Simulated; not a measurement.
Results of a calculation; reference values are marked as such.
Kr III, 34 electrons, occupied as [Ar] 3d10 4s2 4p4. Code: a radial shooting solver on a logarithmic mesh with Libxc functionals. Model: Dirac Kohn-Sham, LDA (Slater exchange, Perdew-Wang correlation), spin-unpolarised, spherical densities, finite nucleus; open shells fill j = l - 1/2 first; Fermi nuclear charge, rms radius 4.1884 fm.

Radial electron density D(r) = 4 pi r^2 rho(r):

r (bohr),D(r) (e/bohr)
0.002149,1.955
0.002482,2.520
0.002866,3.236
0.00331,4.139
0.003823,5.267
0.004415,6.664
0.005099,8.377
0.005889,10.45
0.006747,12.77
0.007791,15.65
0.008998,18.95
0.01039,22.64
0.012,26.65
0.01386,30.82
0.01601,34.95
0.01849,38.75
0.02135,41.90
0.02466,44.05
0.02848,44.96
0.03289,44.52
0.03798,42.91
0.04386,40.59
0.05065,38.36
0.0585,37.14
0.06756,37.74
0.07802,40.48
0.09011,44.88
0.1041,49.65
0.1202,52.93
0.1377,53.15
0.159,49.67
0.1837,43.22
0.2121,36.11
0.2449,31.11
0.2829,29.96
0.3267,32.27
0.3773,35.64
0.4357,37.05
0.5032,34.65
0.5812,28.69
0.6712,21.10
0.7751,14.17
0.8952,9.354
1.034,6.807
1.194,5.756
1.379,5.199
1.592,4.475
1.839,3.437
2.124,2.286
2.453,1.294
2.81,0.6428
3.246,0.2534
3.748,0.08037
4.329,0.01994
4.999,0.003745
5.773,0.0005125

D(r) has 3 maxima, at r = 0.0292, 0.130, 0.429 bohr, and minima at 0.0604, 0.274 bohr, inside which lie 2.08, 11.04 electrons.

Timing: the calculation behind this took 0.12 s of wall time on one thread (processor not recorded).
